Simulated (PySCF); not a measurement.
C₂H₉OSi₂ (doublet state).
Geometry (GFN2-xTB, Å), atoms numbered from 1 in this order:
```
atom  x, y, z in Å
C1    -2.5084   -0.3487    0.7674
O2    -1.3149    0.1442    0.4421
Si3   -0.6886    0.7275   -0.9488
C4     1.0724    1.1959   -0.4514
Si5    2.0202   -0.1050    0.5605
H6    -3.2683   -0.4807    0.0221
H7    -2.6405   -0.6585    1.7847
H8    -0.7309   -0.3051   -1.9916
H9    -1.4776    1.8772   -1.4161
H10    1.6226    1.4121   -1.3662
H11    1.0549    2.1283    0.1128
H12    1.4089   -0.2880    1.8767
H13    2.0485   -1.3807   -0.1606
H14    3.4010    0.3611    0.7464
```

The hyperfine couplings belong to this conformer and change with its torsions.

As a line formula: `[CH2]O[SiH2]C[SiH3]` [radical].

Computed with UKS B3LYP, pcH-1 on C H O Si, non-relativistic, mean-field spin-orbit, GIAO in PySCF. Geometry: GFN2-xTB, one conformer, isolated molecule. Couplings are sensitive to structure, and on GFN2-xTB geometries they can be far from those on DFT ones. Stability of the SCF solution: not tested.

**Question.** What is the g tensor, term by term?

**Answer.** 
```tsv
Δg (ppm)	1	2	3
relativistic mass correction	-177	-177	-177
gauge correction	-1	39	37
orbital Zeeman/spin–orbit	-20	1224	1892
total	-199	1086	1752
```

So g = 2.00212, 2.00341, 2.00407 and g_iso = 2.00320; the tensor is rhombic: the two nearest values differ by 34 % of g3 − g1. Axes: g3 points within 15° of the C1–H7 bond.

**Question.** What are the electron Larmor frequencies g μB B/h along the three axes at 1200 mT?

**Answer.** 33.6266, 33.6482, 33.6594 GHz for g1, g2 and g3, a range of 32.8 MHz.

**Question.** What effective moment and Curie constant follow for a powder?

**Answer.** With the mean of g² = 4.0128 and S(S+1) = 0.75: μ_eff = √(⟨g²⟩S(S+1)) = 1.735 μB and χT = 0.12505·⟨g²⟩·S(S+1) = 0.376 cm³ K/mol (cgs; spin-Hamiltonian part alone).

**Question.** In a frozen sample, at which fields do the three g values resonate at 9.5, 34, 94 and 263 GHz (hyperfine left aside), and which band first spreads them over more than twice a line width of 1.0 mT?

**Answer.** 
```json
{"band": "X", "GHz": "9.5", "B(g3) mT": "338.69", "B(g2) mT": "338.80", "B(g1) mT": "339.02", "spread mT": "0.33"}
{"band": "Q", "GHz": "34.0", "B(g3) mT": "1212.14", "B(g2) mT": "1212.55", "B(g1) mT": "1213.32", "spread mT": "1.18"}
{"band": "W", "GHz": "94.0", "B(g3) mT": "3351.22", "B(g2) mT": "3352.34", "B(g1) mT": "3354.49", "spread mT": "3.26"}
{"band": "J", "GHz": "263.0", "B(g3) mT": "9376.29", "B(g2) mT": "9379.41", "B(g1) mT": "9385.43", "spread mT": "9.13"}
```

The spread grows in proportion to the frequency. W band is the first where it exceeds 2.0 mT.

The Mulliken spin populations are largest on C1 (+0.97) and O2 (+0.10). C1 is the only atom above +0.15. The angles at C1 add up to 359.9°, so it is planar; its axial dipolar tensor and the negative couplings of its protons fit spin in a p orbital normal to that plane.

The HOMO–LUMO gaps are 5.17 eV among the α and 7.40 eV among the β orbitals.

Timing: the PySCF run behind this (14 atoms in its input) took 57 s (wall time) on one thread of Arm Neoverse V1, with a peak memory of 0.86 GiB. The host was shared with other jobs, which can slow a run.
